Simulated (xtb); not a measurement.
Input for xtb:
```
$ xtb mol.xyz --gfn 2 --uhf 1 --json

# file mol.xyz
19

C     -2.98430396    -0.66041146    -0.04973240
C     -1.58600614    -0.51915247     0.38081968
C     -0.85691671     0.60359329    -0.40073596
C      0.57074552     0.84124676     0.08712427
C      1.52002337    -0.31817981    -0.20726247
C      2.95401446     0.02034191     0.18271071
H     -3.22259204    -1.20158113    -0.94514443
H     -3.76064498    -0.08153014     0.41167488
H     -1.53785710    -0.27248627     1.44434508
H     -1.04629639    -1.45351122     0.20928618
H     -0.84553535     0.34537543    -1.46144559
H     -1.43041506     1.52616864    -0.28778204
H      0.55920612     1.03502542     1.16245642
H      0.95525016     1.73927111    -0.40434564
H      1.48038554    -0.55392746    -1.27334677
H      1.20274833    -1.20545720     0.34319572
H      3.61586505    -0.81709521    -0.02581457
H      3.01601134     0.25037650     1.24428674
H      3.30853527     0.88474228    -0.37490878
```

Problem. Predict the partial charges in atom order from GFN2-xTB in xtb.

Solution. C1 -0.11, C2 -0.05, C3 -0.05, C4 -0.06, C5 -0.05, C6 -0.10, H7 0.03, H8 0.03, H9 0.04, H10 0.04, H11 0.03, H12 0.03, H13 0.03, H14 0.03, H15 0.03, H16 0.03, H17 0.03, H18 0.03, H19 0.03

Problem. What is the computed total energy (GFN2-xTB)?

Solution. -19.3921 Eh

Problem. What dipole moment does GFN2-xTB give?

Solution. 0.69 D
